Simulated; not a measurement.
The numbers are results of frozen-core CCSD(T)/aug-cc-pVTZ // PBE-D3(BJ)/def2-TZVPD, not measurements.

Input:
```yaml
crystal:
  periodic: [false, false, false]
  atoms:
    - { symbol: C, position_ang: [-0.590524, 0.027854, -0.098972] }
    - { symbol: C, position_ang: [0.798317, 0.003502, -0.137239] }
    - { symbol: N, position_ang: [1.989488, -0.002701, -0.10592] }
    - { symbol: H, position_ang: [-1.082532, 0.860354, -0.613493] }
    - { symbol: H, position_ang: [-1.102705, -0.934808, -0.202952] }
basis:
  gaussian: { orbitals: aug-cc-pVTZ }
correlation:
  method: ccsd_t
total_charge: -1
```

Output:

```
Functional definition: HF
1072 factors; integrals over basis functions are off by at most 9.1e-4 eV
mean field evaluation 1: about -3572.5464 eV, gradient 2.4e1 eV
mean field evaluation 2: about -3572.5503 eV, gradient 2.4e1 eV
mean field evaluation 4: about -3574.2370 eV, gradient 4.3e0 eV
mean field evaluation 8: about -3574.3027 eV, gradient 3.9e-1 eV
mean field evaluation 16: about -3574.2318 eV, gradient 4.3e0 eV
mean field -3574.30447914 eV, -131.3532668579 hartree, gradient 3.1e-6 eV, S^2 0.000000; 0 other end points of the search recorded, 0 dependent functions left out
3 core orbitals not correlated
reference -3574.30447914 eV, -131.3532668579 hartree; 8, 8 occupied and 173, 173 virtual orbitals, 1072 factors
second order -14.65326241 eV of doubles, -0.00000000 eV of singles
cycle   1  -14.25482584 eV  change    4.0e-1 eV  update   1.0e-1
cycle   2  -14.69813344 eV  change   -4.4e-1 eV  update   3.3e-2
cycle   3  -14.79692847 eV  change   -9.9e-2 eV  update   1.5e-2
cycle   4  -14.78927394 eV  change    7.7e-3 eV  update   4.0e-3
cycle   5  -14.78989458 eV  change   -6.2e-4 eV  update   1.8e-3
cycle   6  -14.79032472 eV  change   -4.3e-4 eV  update   6.3e-4
cycle   7  -14.79005479 eV  change    2.7e-4 eV  update   3.3e-4
cycle   8  -14.78994580 eV  change    1.1e-4 eV  update   1.4e-4
cycle   9  -14.78998041 eV  change   -3.5e-5 eV  update   6.2e-5
cycle  10  -14.78998715 eV  change   -6.7e-6 eV  update   2.6e-5
cycle  11  -14.78996198 eV  change    2.5e-5 eV  update   1.0e-5
cycle  12  -14.78997431 eV  change   -1.2e-5 eV  update   4.7e-6
perturbative correction -0.80858917 eV, -0.0297151038 hartree
Total energy: -3589.90304262 eV, -131.9265034927 hartree
```

Cost: roughly 60 core-seconds.
